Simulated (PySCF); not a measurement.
# ¹⁹F chemical shifts

- geometry: GFN2-xTB
- σ from GIAO-PBE0/pcSseg-1
- run in PySCF 2.14.0 with density-fitted response routines
- one conformer, relativity neglected, isolated molecule, averaged over atoms made equivalent by symmetry, fast rotation or ring inversion

Shieldings were converted by a linear fit to measured shifts: ¹⁹F: δ = 146.13 − 0.903σ +14.6 on sp3 carbon (rms 6.0 ppm, 223 shifts, 7.0 ppm with the 5 outliers that the fit left out vs CFCl3, solution or neat liquid). Occasional misses reach two or three times the rms, and more in compound classes unlike the fitted ones.

Question: Give the ¹⁹F shifts of `C/C=C/[P@](C)(=NC)C(F)(F)F`, `C=C(C(=O)O)C(F)(F)F`, `CN=P1(C(F)(F)F)CCCC1`.

Answer: 
| compound | environment | δ (ppm) |
| --- | --- | --- |
| C/C=C/[P@](C)(=NC)C(F)(F)F | fluorine of a CF3 group (×3) | -74.7 |
| C=C(C(=O)O)C(F)(F)F | fluorine of a CF3 group (×3) | -68.4 |
| CN=P1(C(F)(F)F)CCCC1 | fluorine of a CF3 group (×3) | -71.6 |

Question: Order these by ¹⁹F shift, lowest first.
A. FC1(F)c2ccccc21
B. C#C/C=N/C(F)=C/C=O
C. C/C(=C\Cl)C(F)=C=O

Answer: C (-293.3 ppm, vinylic fluorine), B (-108.8 ppm, vinylic fluorine), A (-73.0 ppm, fluorine of a CF2 group).

Run times: 6 timed runs behind this (PBE0/pcSseg-1 NMR shielding; inputs of 12 to 22 atoms) needed 15 s to 2.2 min of wall time each (median 35 s), on one thread of various Arm Neoverse and Intel Xeon processors (where recorded). Some hosts were shared, so the times are rough.
